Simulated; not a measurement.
Calculated with an electronic-structure code (gas phase, PBE0-D4/def2-TZVP geometries, no zero-point term in ΔE). CBS: MP2 limit from def2 TZ/QZ plus the TZ coupled-cluster correction, frozen cores. DFT in def2-TZVPP. For Ga outer-core shells are correlated without core-valence functions, which leaves a few kJ/mol of doubt a bond. Scalar relativity is left out up to krypton. One conformer a species, not always the lowest.

Reaction (formal exchange of groups at the Si–O bond): `[OH][Ga]([Cl])[O][SiH3]` + `CSCO` → `CSC(O)[SiH3]` + `[OH][Ga]([OH])[Cl]`

Task: Is it downhill or uphill in electronic energy at CCSD(T)/CBS, and by how much? (An estimate is asked.)

Result: Computed: Uphill: ΔE = +1.31 eV.

Task: What do these levels give: PBE-D4, B2PLYP, PBE0, SCS-MP2/def2-TZVPP, SCS-MP2/def2-QZVPP, MP2/CBS(def2)? (Best estimate.)

Result: The calculation gave: PBE-D4 1.14, B2PLYP 1.37, PBE0 1.25, SCS-MP2/def2-TZVPP 1.39, SCS-MP2/def2-QZVPP 1.38, MP2/CBS(def2) 1.31 eV.

Largest T1 diagnostic among the species: 0.013.

In def2-TZVPP, CCSD(T) changes the Hartree–Fock value by −0.31 eV (the triples alone add −0.05 eV) and MP2 changes it by −0.30 eV. From PBE to PBE0 (25 % exact exchange), in def2-TZVPP and without D4, ΔE moves by +0.09 eV.

Wall times of runs on species here (6 to 13 atoms): PBE-D4/def2-TZVPP single point (4 runs), 1.5 to 4 s each on 2 to 4 threads; PBE0-D4/def2-TZVP vibrational analysis (2 runs), 78 s to 2 min each on 2 threads. They ran on various AMD EPYC and Arm Neoverse processors (where recorded). Some hosts were shared, so the times are rough. The program was a development build.
